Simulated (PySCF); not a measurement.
Ga₂H₈N₂, neutral, multiplicity 1.

```xyz
12

Ga     0.0000     0.0000     1.4814
Ga     0.0000     0.0000    -1.4814
N      0.0000    -1.3853     0.0000
H     -0.8193    -1.9981     0.0000
H      0.8193    -1.9981     0.0000
H      1.3968     0.0000     2.1963
H     -1.3968     0.0000     2.1963
N      0.0000     1.3853     0.0000
H     -0.8193     1.9981     0.0000
H      0.8193     1.9981     0.0000
H      1.3968     0.0000    -2.1963
H     -1.3968     0.0000    -2.1963
```

Geometry: TPSSh-D3(BJ)/def2-SVP. The isomer is the one that the SMILES or the coordinates give; other isomers of the formula were not compared.

Calculation: HF/pcSseg-1 (PySCF). Non-relativistic, no solvent.

Computed absolute GIAO shielding of each atom: isotropic value and principal components (ppm):
```csv
atom,σ(iso),σ11,σ22,σ33,span
Ga1,1673.2,1616.4,1616.6,1786.5,170.0
Ga2,1673.2,1616.4,1616.6,1786.5,170.0
N3,254.1,242.5,253.4,266.3,23.8
H4,30.9,24.7,24.8,43.2,18.5
H5,30.9,24.7,24.8,43.2,18.5
H6,27.6,22.0,22.3,38.6,16.6
H7,27.6,22.0,22.3,38.6,16.6
N8,254.1,242.5,253.4,266.3,23.8
H9,30.9,24.7,24.8,43.2,18.5
H10,30.9,24.7,24.8,43.2,18.5
H11,27.6,22.0,22.3,38.6,16.6
H12,27.6,22.0,22.3,38.6,16.6
```
